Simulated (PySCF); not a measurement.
H2Zn, singlet, at a GFN2-xTB geometry (such geometries of metal compounds can be far from the true shape); CASSCF(10,9)/cc-pVDZ run with PySCF.

Starting point, a job that works:

Input for PySCF:
```python
from pyscf import gto, scf, mcscf
import numpy

mol = gto.M(
    atom='''
Zn    0.000000    0.000000    0.000000
H    -0.000000   -0.000000   -1.499255
H     0.000000    0.000000    1.499255
''',
    basis='cc-pvdz',
    charge=0,
    spin=0,
    verbose=3,
)

mf = scf.RHF(mol)
mf.kernel()
mc = mcscf.CASSCF(mf, 9, 10)
mc.fix_spin_(ss=0.0)
mc.kernel()
occ = numpy.linalg.eigvalsh(mc.fcisolver.make_rdm1(mc.ci, mc.ncas, mc.nelecas))[::-1]
ss = mc.fcisolver.spin_square(mc.ci, mc.ncas, mc.nelecas)[0]
print('natural occupations', occ.round(4), ' <S^2>', round(ss, 4))
```

It converges to -1779.00073 Eh.

Edit:
```diff
 mf.kernel()
-mc = mcscf.CASSCF(mf, 9, 10)
+mc = mcscf.CASSCF(mf, 54, 10)
 mc.fix_spin_(ss=0.0)
```

Question: What happens when this is run?

Answer: The active space reaches past the basis. The run stops with an error: `AssertionError`.

Edit:
```diff
 mc.fix_spin_(ss=0.0)
+mc.max_cycle_macro = 1
 mc.kernel()
```

Question: Predict the outcome of the edited job.

Answer: max_cycle_macro is too small. The run doesn't converge: `natural occupations [1.9999 1.9999 1.9994 1.9888 1.9846 0.0155 0.0075 0.0022 0.0022]  <S^2> 0.0`.

Edit:
```diff
 mf.kernel()
-mc = mcscf.CASSCF(mf, 9, 10)
+mc = mcscf.CASSCF(mf, 9, 11)
 mc.fix_spin_(ss=0.0)
```

Question: What happens when this is run?

Answer: The active electrons leave an odd number for the core. The run stops with an error: `AssertionError`.
